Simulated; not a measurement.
Q: Name a neutral molecule of B, C, F and H with HOMO–LUMO gap (B3LYP/def2-TZVPP) between 5.10 and 5.40 eV and LUMO energy (ωB97M-V/def2-TZVPP) between -0.30 and 0.00 eV (PBE0-D4/def2-TZVP geometry).

A: `B/C=C(/B)CF` (5.20 eV, -0.13 eV); `BC#CF` (5.33 eV, -0.20 eV); `C=CBB(C)F` (5.13 eV, -0.09 eV). Other molecules can fit too; these were computed, each in one conformer that needn't be the lowest.

B3LYP here is the variant with VWN-RPA as its local correlation; programs differ in this.

Wall-clock time of a run on species here: PBE0-D4/def2-TZVP vibrational analysis, 44 s. It ran on 2 threads of Arm Neoverse V1. Shared host; development build.
